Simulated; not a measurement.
Cost and result for the atomization energy of `CN[Si](O)(F)Cl` (11 atoms, 10 bonds).

Z-matrix (Å, degrees):
```
C
N 1 1.451
H 1 1.095 2 112.9
H 1 1.093 2 110.8 3 121.9
H 1 1.092 2 109.6 3 -119.8
Si 2 1.687 1 124.0 3 90.8
H 2 1.008 1 114.0 3 -63.4
F 6 1.587 2 105.6 1 -179.5
O 6 1.623 2 112.4 1 57.8
Cl 6 2.037 2 115.4 1 -61.4
H 9 0.960 6 116.3 2 49.2
```

Total charge 0; spin multiplicity 1. All single points use the PBE0-D4/def2-TZVP geometry. It is one conformer, not always the lowest. Program: an electronic-structure code. All runs use 4 threads of an Arm Neoverse V2 on a shared host. Times are those of one run each, without the atoms' runs, and a repeat can differ threefold. Electronic energies, without spin–orbit coupling; frozen cores. CCSD(T)/CBS adds CCSD(T) − MP2 in def2-TZVPP to the MP2 limit, and its time is that of the two runs behind it. T1 = 0.010. B3LYP takes the VWN-RPA correlation (the form of Gaussian; ORCA's B3LYP/G).

CCSD(T)/CBS is a level of theory with its own doubt, some kJ/mol a heavy atom from the limit and from the frozen cores, so smaller differences don't rank the functionals.

```csv
level,functions,wall time
PBE-D4/def2-TZVPP (with forces),278,2.7 s
PBE0-D4/def2-TZVPP,278,3.5 s
r2SCAN-D4/def2-TZVPP (with forces),278,5.5 s
B3LYP-D4/def2-TZVPP (with forces),278,5.5 s
B2PLYP/def2-TZVPP,278,6 s
ωB97X-V/def2-TZVPP,278,8.5 s
ωB97M-V/def2-TZVPP (with forces),278,13 s
MP2/def2-QZVPP,518,23 s
CCSD(T)/def2-TZVPP,278,4.9 min
CCSD(T)/CBS(def2),–,5.2 min
```

(1) What atomization energy does each give, and how far from CCSD(T)/CBS? (Best estimate.)

Answers

(1) Computed: 
| level | atomization (kJ/mol) | difference from CCSD(T)/CBS | per bond |
| --- | --- | --- | --- |
| PBE-D4/def2-TZVPP (with forces) | 4379.6 | 53.5 | 5.3 |
| PBE0-D4/def2-TZVPP | 4292.0 | -34.1 | -3.4 |
| r2SCAN-D4/def2-TZVPP (with forces) | 4312.0 | -14.1 | -1.4 |
| B3LYP-D4/def2-TZVPP (with forces) | 4293.8 | -32.3 | -3.2 |
| B2PLYP/def2-TZVPP | 4258.8 | -67.3 | -6.7 |
| ωB97X-V/def2-TZVPP | 4324.8 | -1.3 | -0.1 |
| ωB97M-V/def2-TZVPP (with forces) | 4331.2 | 5.1 | 0.5 |
| MP2/def2-QZVPP | 4385.6 | 59.5 | 5.9 |
| CCSD(T)/def2-TZVPP | 4189.1 | -137.0 | -13.7 |
| CCSD(T)/CBS(def2) | 4326.1 | 0.0 | 0.0 |

In def2-TZVPP, CCSD(T) changes the Hartree–Fock value by +1095.0 kJ/mol (the triples alone add +66.4 kJ/mol) and MP2 changes it by +1208.9 kJ/mol; breaking electron pairs costs correlation energy, which Hartree–Fock lacks. The D4 term adds +43.9 kJ/mol with B3LYP and +23.1 kJ/mol with PBE0; it sums over pairs of atoms, weighted by their polarisabilities, and B3LYP, whose exchange is more repulsive, gets the larger term. From PBE to PBE0 (25 % exact exchange), in def2-TZVPP and without D4, the atomization energy moves by −83.5 kJ/mol: exact exchange takes away binding that semilocal exchange gives to molecules.
